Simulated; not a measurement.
A set of 12 reactions (substitution), with CCSD(T)/CBS values in kJ/mol:

| reaction | ΔE |
| --- | --- |
| `CSC(C)C` + `BNC(C)C` → `BN(C(C)C)C(C)C` + CH₃SH | 23.3 |
| `CCCCCCCBr` + HBr → `BrCCBr` + `CCCCC` | 14.5 |
| `NC/C=C\F` + HI → `F/C=C\I` + CH₃NH₂ | 22.7 |
| `C=C1[SiH2]C1O` + HCl → `C=C1[SiH2]C1Cl` + H₂O | -101.0 |
| `CCC(O)CC` + `OB(Cl)Cl` → `CCOB(Cl)Cl` + `CCCO` | 51.1 |
| `CCCCCC(C)C` + `[OH][Ga]([F])[SH]` → `C[O][Ga]([F])[SH]` + `CCCCC(C)C` | 61.3 |
| `C=C([SiH3])BN` + `NBF` → `C=C([SiH3])NBF` + `BN` | 65.1 |
| `CCC(=O)CC` + `CNC` → `CCC(=O)N(C)C` + `CC` | -51.9 |
| `COB(C)Br` + `C=C(O)C=N` → `C=C(C=N)OC` + `COBBr` | 134.4 |
| `CO[Si](O)(O)O` + `N=C(O)O` → `COC(=N)O` + `O[Si](O)(O)O` | -25.1 |
| `B[CH](F)[GeH3]` + NH₃ → `N[CH](F)[GeH3]` + BH₃ | 62.7 |
| `[OH][AlH][CH2]O[SiH3]` + CH₃OH → `CO[CH2][AlH][OH]` + `O[SiH3]` | -8.5 |

Computed with an electronic-structure code on PBE0-D4/def2-TZVP structures; ΔE is electronic, products minus reactants. CCSD(T)/CBS adds triple-zeta CCSD(T) − MP2 to the extrapolated MP2 energy (def2 sets, frozen cores). This one scheme is used for every species. Double bonds are as drawn, so ΔE can hold a change between cis and trans. DFT in def2-TZVPP. B3LYP here is the variant with VWN-RPA as its local correlation; programs differ in this. Elements past krypton have def2 core potentials. For Br, Ga, Ge, I outer-core shells are correlated without core-valence functions, which leaves a few kJ/mol of doubt a bond. Scalar relativity is left out up to krypton. One conformer a species, not always the lowest.

Question: Give the mean, mean absolute and largest difference (level minus CCSD(T)/CBS, kJ/mol) for: PBE-D4, r2SCAN-D4, B3LYP-D4, ωB97X-V, ωB97M-V, B2PLYP, PBE, PBE0, B3LYP, HF/def2-TZVPP, SCS-MP2/def2-TZVPP, MP2/def2-QZVPP, SCS-MP2/def2-QZVPP, HF/CBS(def2). (An estimate is asked.)

Answer: Computed: 
| level | mean | mean absolute | largest |
| --- | --- | --- | --- |
| PBE-D4 | 2.2 | 8.5 | 36.4 |
| r2SCAN-D4 | 1.6 | 6.0 | 23.9 |
| B3LYP-D4 | -1.8 | 6.1 | 20.6 |
| ωB97X-V | -3.9 | 5.1 | -19.0 |
| ωB97M-V | -0.6 | 1.9 | -5.1 |
| B2PLYP | -1.9 | 5.1 | 12.3 |
| PBE | 2.0 | 9.3 | 36.3 |
| PBE0 | 0.9 | 5.2 | 10.8 |
| B3LYP | -2.1 | 7.9 | 20.7 |
| HF/def2-TZVPP | -8.4 | 14.6 | -39.8 |
| SCS-MP2/def2-TZVPP | -3.3 | 3.4 | -8.2 |
| MP2/def2-QZVPP | -0.6 | 3.7 | -11.7 |
| SCS-MP2/def2-QZVPP | -3.0 | 3.5 | -14.2 |
| HF/CBS(def2) | -8.5 | 14.8 | -41.2 |

The largest T1 diagnostic in the set is 0.023, for `C=C1[SiH2]C1O` (customary mark 0.02).

CCSD(T)/CBS is a level of theory with its own doubt, and the functionals carry their triple-zeta basis error, so these figures describe this set and don't rank the functionals.

Wall-clock times of runs on species here (2 to 26 atoms): PBE-D4/def2-TZVPP single point (48 runs), 0.25 to 13 s each on 2 to 6 threads, plus one NVIDIA H100 GPU for 8 of the runs; B97M-V/def2-TZVPP single point (38 runs), 0.55 to 86 s each on 2 to 6 threads, plus one NVIDIA H100 GPU for 8 of the runs; CCSD(T)/def2-QZVPP single point (14 runs), 0.95 s to 4.8 min each on 2 to 4 threads, plus one NVIDIA H100 GPU for 3 of the runs; PBE0-D4/def2-TZVP vibrational analysis (30 runs), 0.8 s to 5.1 min each on 2 to 4 threads, plus one NVIDIA H100 GPU for 2 of the runs. They ran on various AMD EPYC, Arm Neoverse and Intel Xeon processors (where recorded). Some hosts and some GPUs were shared, so the times are rough. The program was a development build.
